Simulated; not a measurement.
Kinetic energies: the exact non-interacting value of the Kohn-Sham orbitals and orbital-free approximations, as 100 (|E| - |E exact|)/|E exact|, negative where the magnitude is too small. Species: Xe52+ [He]; Sr [Kr] 5s2; Fr [Rn] 7s1; O4+ [He] 2s2. Calculated with a radial shooting solver on a logarithmic mesh with Libxc functionals: non-relativistic Kohn-Sham, r2SCAN, spin-polarised, spherical densities, point nucleus; meta-GGA in the generalised Kohn-Sham scheme. Every spin shell is full or empty, so the densities are truly spherical. Functionals are evaluated on that one density, not self-consistently.

functional         Xe52+       Sr       Fr      O4+
exact (hartree)  2882.37  3131.71  22475.5  68.2432
Thomas-Fermi       -8.28    -5.75    -4.47   -10.59
von Weizsacker     0.00   -54.45   -65.58   -10.53
TF + vW           +91.72   +39.80   +29.95   +78.88
TF + vW/9          +2.84    -0.69    -0.65    -0.65
TF + vW/5         +11.72    +3.36    +2.41    +7.30
LC94               +2.32    +0.07    +0.05    -0.63
APBEK              +2.16    +0.15    +0.07    -0.60
revAPBEK           +3.05    +0.35    +0.20    +0.17
Perdew 92          +2.86    -0.68    -0.64    -0.63
Thakkar            +2.51    -0.47    -0.78    -0.44
Pearson            -2.26    -1.01    -0.79    -4.74
LKT               +62.72   +21.37   +15.44   +50.82
PG1               +55.41   +16.87   +12.03   +43.62
DePristo-Kress     +3.04    -0.05    -0.18    -1.95
Ernzerhof          +6.80    -0.36    -0.45    +1.32

Run times: 4 timed runs behind this took 0.09 to 0.47 s of wall time each, on one thread (processor not recorded).
